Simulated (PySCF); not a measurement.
**15N chemical shifts**

Method: PBE0/pcSseg-1 with gauge-including orbitals, geometry: GFN2-xTB, in PySCF 2.14.0 with density-fitted response routines (isolated molecule, one conformer, equivalent nuclei averaged, relativity neglected).

Shieldings were converted by a linear fit to measured shifts: 15N (scatter 6.3 ppm rms vs CH3NO2, solution or neat liquid). A few per cent of atoms miss by over 2 rms, more outside the fitted compound classes.

Give the 15N shifts of `N#CC[C@@H]1O[C@H]1OC(F)F`, `CN[Si@@H]1CSC[Si@H](S)N1`, `COCOCC#N`, `CO[Si@@](N)(O)c1ccco1`.

Answers


| compound | environment | δ (ppm) |
| --- | --- | --- |
| N#CC[C@@H]1O[C@H]1OC(F)F | nitrile nitrogen | -111.7 |
| [CH3:1][NH:2][Si@@H:3]1[CH2:4][S:5][CH2:6][Si@H:7]([SH:8])[NH:9]1 | N9: nitrogen bonded to 2 Si, H, in a 6-membered ring | -357.9 |
| [CH3:1][NH:2][Si@@H:3]1[CH2:4][S:5][CH2:6][Si@H:7]([SH:8])[NH:9]1 | N2: nitrogen bonded to C, Si, H | -368.5 |
| COCOCC#N | nitrile nitrogen | -108.8 |
| CO[Si@@](N)(O)c1ccco1 | nitrogen bonded to Si, 2 H | -369.1 |

Timing: 4 timed runs behind this (PBE0/pcSseg-1 NMR shielding; inputs of 14 to 21 atoms) needed 27 s to 2.1 min of wall time each, on one thread of Arm Neoverse N1 or Intel Xeon at 2.7 GHz. The hosts were shared with other jobs.
